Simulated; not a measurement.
`B[C](=C)[AlH2]` and `C=[C]([AlH2])[SiH2]O` differ in one atom or group.

PBE0-D4/def2-TZVP geometries, multiplicity 1. Each molecule was computed in one conformer, which needn't be the lowest.

```json
{"property": "HOMO–LUMO gap (PBE0/def2-TZVPP) / eV", "`B[C](=C)[AlH2]`": "5.36"}
{"property": "HOMO–LUMO gap (B3LYP/def2-TZVPP) / eV", "`B[C](=C)[AlH2]`": "4.98"}
{"property": "zero-point energy (PBE0-D4/def2-TZVP) / kJ/mol", "`B[C](=C)[AlH2]`": "172.0"}
{"property": "LUMO energy (PBE0/def2-TZVPP) / eV", "`B[C](=C)[AlH2]`": "-2.35"}
{"property": "size of the dipole moment (B3LYP/def2-TZVPP) / D", "`B[C](=C)[AlH2]`": "1.25"}
{"property": "HOMO energy (B3LYP/def2-TZVPP) / eV", "`B[C](=C)[AlH2]`": "-7.53"}
```

**Question.** Give the same properties after the change, and the shifts. (Best estimate.)

**Answer.** The calculation gave: 
```tsv
property	`C=[C]([AlH2])[SiH2]O`	shift
HOMO–LUMO gap (PBE0/def2-TZVPP) / eV	5.86	0.50
HOMO–LUMO gap (B3LYP/def2-TZVPP) / eV	5.48	0.50
zero-point energy (PBE0-D4/def2-TZVP) / kJ/mol	201.8	29.8
LUMO energy (PBE0/def2-TZVPP) / eV	-1.73	0.62
size of the dipole moment (B3LYP/def2-TZVPP) / D	0.97	-0.28
HOMO energy (B3LYP/def2-TZVPP) / eV	-7.41	0.12
```

With PBE0 the HOMO rises by 0.11 eV and the LUMO rises by 0.62 eV, so the gap widens by about 0.51 eV. PBE moves the HOMO by 0.09 eV and ωB97M-V by 0.14 eV. The zero-point energy changes by 29.8 kJ/mol with +6 modes. Dipoles are sizes alone; their direction can turn.

B3LYP here is the variant with VWN-RPA as its local correlation; programs differ in this.

Positive LUMOs are unbound, so they and the gaps depend on the basis.

Wall-clock times of runs on species here (10 to 12 atoms): PBE0-D4/def2-TZVPP single point (2 runs), 3.5 to 3.6 s each; B97M-V/def2-TZVPP single point (2 runs), 11 to 13 s each; wB97M-V/def2-TZVPP single point (2 runs), 13 to 16 s each; PBE0-D4/def2-TZVP relaxation (2 runs), 37 s to 2.8 min each; PBE0-D4/def2-TZVP vibrational analysis (2 runs), 2.8 to 2.9 min each. They ran on 2 to 4 threads of Arm Neoverse V1 (where recorded). Some hosts were shared, so the times are rough. The program was a development build.
